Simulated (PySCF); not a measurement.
## Finite-field polarisability of Pb⁻ (lead, charge -1)

[Xe] 4f14 5d10 6s2 6p3, high-spin 4S determinant. Calculation: PySCF 2.14, in aug-cc-pVDZ-PP with ECP60MDF; a scalar-relativistic core potential. Frozen: 5s2 5p6 5d10. Energy changes in a uniform field (μhartree):

| axis | F (au) | HF | MP2 | CCSD | CCSD(T) |
| --- | --- | --- | --- | --- | --- |
| x | 0.0011 | -95.109 | -93.939 | -95.429 | -95.745 |
| x | 0.0022 | -380.828 | -376.034 | -381.989 | -383.237 |

Problem. Derive α along x at CCSD(T) from the two fields.

Solution. With ΔE = −αF²/2 − γF⁴/24, α = −(16 ΔE(F) − ΔE(2F))/(6F²) = 158.2 bohr³.

Problem. And the mean polarisability at each level?

Solution. HF 157.2, MP2 155.2, CCSD 157.7, CCSD(T) 158.2 bohr³.

The polarisability of an anion needs two sets of diffuse s and p functions; this basis lacks them, so these values show the method and not the converged property.

Spin-orbit coupling is strong in this species (close to jj coupling), so the high-spin LS determinant is a model state, not a physical level.

A double-zeta set is small for polarisabilities.
